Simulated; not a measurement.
A geometry optimisation was started from the structure below. Silacyclobutane, multiplicity 3.

```xyz
12

C      0.7443     0.2644     0.7772
C      0.8014    -0.7949    -0.3068
Si    -0.9915    -0.4605    -0.8562
C     -0.5571     1.0070     0.3359
H      1.6149     0.9343     0.7949
H      0.5920    -0.1611     1.7654
H      1.5747    -0.5852    -1.0351
H      1.0396    -1.7992     0.1043
H     -1.9862    -1.3930    -0.3198
H     -1.2261    -0.1508    -2.2363
H     -0.3455     1.9358    -0.1840
H     -1.2604     1.2031     1.1607
```
Charge 0, spin multiplicity 3.

**Question.** Does this structure survive relaxation with B3LYP (VWN5)/def2-TZVP, unrestricted, and what comes out?

**Answer.** After 27 energy evaluations the energy has fallen by 348.3 kJ/mol and it rearranges, SMILES [CH2]CC[SiH2]. Against the intended bonding: No longer counted as bonds: Si3–C4 (1.94 → 3.43 Å). The end point (C1): minimum.

Final geometry:
```xyz
12

C      0.4597     0.2252     0.8336
C      0.7246    -0.6584    -0.4070
Si    -0.8275    -1.3268    -1.2628
C     -0.2056     1.5191     0.5387
H      1.4320     0.4153     1.3227
H     -0.1218    -0.3335     1.5747
H      1.3099    -0.0970    -1.1423
H      1.3422    -1.5139    -0.1175
H     -1.7068    -2.0374    -0.2933
H     -1.6138    -0.2695    -1.9529
H     -0.0064     2.0445    -0.3870
H     -0.7863     2.0323     1.2933
```

At this level the state lies 249.7 kJ/mol above the end found at multiplicity 1. At the end point <S²> = 2.01. Bonds are judged by distance (1.2 times the sum of covalent radii, 1.32 for bridging hydrogen, 1.5 where pieces are held stiffly; atoms across a flat four-ring of two O, N, S or halogen bridges, and doubly bridged s-block atoms, are not joined).
